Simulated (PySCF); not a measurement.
C₄H₄F₂, SMILES C(/C(F)=C)=C/F. Heavy atoms are numbered as in [CH2:1]=[C:2]([F:3])/[CH:4]=[CH:5]\[F:6]. Hydrogens are named by the atom that carries them.

Coordinates come from a B3LYP-D3(BJ)/def2-SVP optimisation. The structure was generated by enumeration; whether it is a known compound was not checked. The values are those of a single conformer.

The numbers are results of PBE/def2-TZVP (PySCF), not measurements.

ESP charges are fitted to the potential on shells at 1.4 to 2.0 van der Waals radii. Atomic charges (e), one atom of each kind:

```csv
atom,Mulliken,ESP fit,IAO,meta-Löwdin
C1 (CH2),-0.33,-0.77,-0.38,-0.33
C2,0.25,0.58,0.29,0.28
F3,-0.15,-0.18,-0.25,-0.24
C4 (CH),-0.18,-0.49,-0.24,-0.20
C5 (CH),0.05,0.11,0.14,0.16
F6,-0.13,-0.11,-0.23,-0.22
H on C1,0.13,0.26,0.17,0.14
H on C4,0.13,0.20,0.18,0.15
H on C5,0.11,0.12,0.16,0.13
```

Computed Mayer and Wiberg (Löwdin basis) orders of the bonds:
```csv
bond,Mayer,Wiberg
C1–C2,1.78,2.00
C2–F3,1.13,1.72
C2–C4,1.09,1.28
C4–C5,1.74,1.99
C5–F6,1.15,1.81
```
